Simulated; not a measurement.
An input meant for Si(CCH)2Me2 (C₆H₈Si) (charge 0, singlet; scaled by 0.92).

```yaml
crystal:
  periodic: [false, false, false]
  atoms:
    - {symbol: Si, position_ang: [-0.047659, -0.000076, -0.033129]}
    - {symbol: C, position_ang: [-0.027333, -0.007243, 1.661864]}
    - {symbol: C, position_ang: [-0.027054, -0.010284, 2.781654]}
    - {symbol: H, position_ang: [-0.025694, -0.012940, 3.771439]}
    - {symbol: C, position_ang: [1.561275, 0.005173, -0.566690]}
    - {symbol: C, position_ang: [2.617453, 0.007960, -0.938746]}
    - {symbol: H, position_ang: [3.553691, 0.009199, -1.259916]}
    - {symbol: C, position_ang: [-0.832208, 1.429335, -0.584858]}
    - {symbol: H, position_ang: [-0.819736, 1.470010, -1.596953]}
    - {symbol: H, position_ang: [-0.366010, 2.253103, -0.226352]}
    - {symbol: H, position_ang: [-1.795817, 1.446219, -0.272809]}
    - {symbol: C, position_ang: [-0.827147, -1.427586, -0.596792]}
    - {symbol: H, position_ang: [-1.780700, -1.466085, -0.257114]}
    - {symbol: H, position_ang: [-0.338886, -2.252567, -0.272086]}
    - {symbol: H, position_ang: [-0.844176, -1.444220, -1.609511]}
basis:
  gaussian: {orbitals: def2-SVP, nuclear_model: gaussian}
hamiltonian: {xc: {name: M06-2X}}
scf: {omitted_lower_state_checks: [starts]}
```

```sh
$ dft run in.yaml --threads 4 --pin off --events-out ev --progress --plain --max-ram 4787MiB
```

It prints (some lines left out):

```
Error: YAML parse error: error: line 21 column 19: hamiltonian.xc: no functional is named "M06-2X"; the names, which are not case-sensitive, are SVWN5, SPW92, PBE, PBE0, PBEsol, revPBE, revPBE0, RPBE, rPW86-PBE, HSE06, wPBEh, LC-wPBE, HISS, HF, BLYP, B3LYP, B3LYP5, BHLYP, CAM-B3LYP, r2SCAN, r2SCANh, r2SCAN0, r2SCAN50, B97, wB97, wB97X, wB97X-V, B97M-V, wB97M-V, B2PLYP, B2GP-PLYP, PBE0-DH, PBE-QIDH
19 | basis:
20 |   gaussian: {orbitals: def2-SVP, nuclear_model: gaussian}
21 | hamiltonian: {xc: {name: M06-2X}}
22 | scf: {omitted_lower_state_checks: [starts]}
```

(1) What is wrong with this run?

Results:

(1) The method's name isn't one that the program takes here. The program refused the input.

Timing: the run behind this (15 atoms in its input) lasted 0.05 s of wall time on 4 threads of Intel Xeon at 2.7 GHz. The host was shared, so the time is rough. The program was a development build.
